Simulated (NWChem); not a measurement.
Species: C3H5BO2; SMILES CB1OC=CO1

```xyz
11

C      0.0029     2.2117     0.0033
B      0.0034     0.6539     0.0135
O     -1.1240    -0.1479     0.0091
C     -0.6703    -1.4366    -0.0036
C      0.6704    -1.4389    -0.0040
O      1.1280    -0.1511     0.0084
H     -0.7827     2.6157     0.6591
H      0.9747     2.6198     0.3142
H     -0.2066     2.5847    -1.0132
H     -1.3972    -2.2452    -0.0090
H      1.3950    -2.2497    -0.0098
```
Atoms are numbered in this order, from 1.

Computed with NWChem. Geometry: optimised at PBE0/def2-SVP. Vzz is the largest principal value of the second derivative of the potential at the nucleus (NWChem prints the opposite sign); η is the asymmetry. Non-relativistic.

Q: What does the run give for PBE0/def2-TZVP? Quantities: Vzz B2 (a.u.); η B2; Vzz O6 (a.u.); η O6.

A: Vzz B2 (a.u.): 0.303
η B2: 0.76
Vzz O6 (a.u.): 1.266
η O6: 0.25
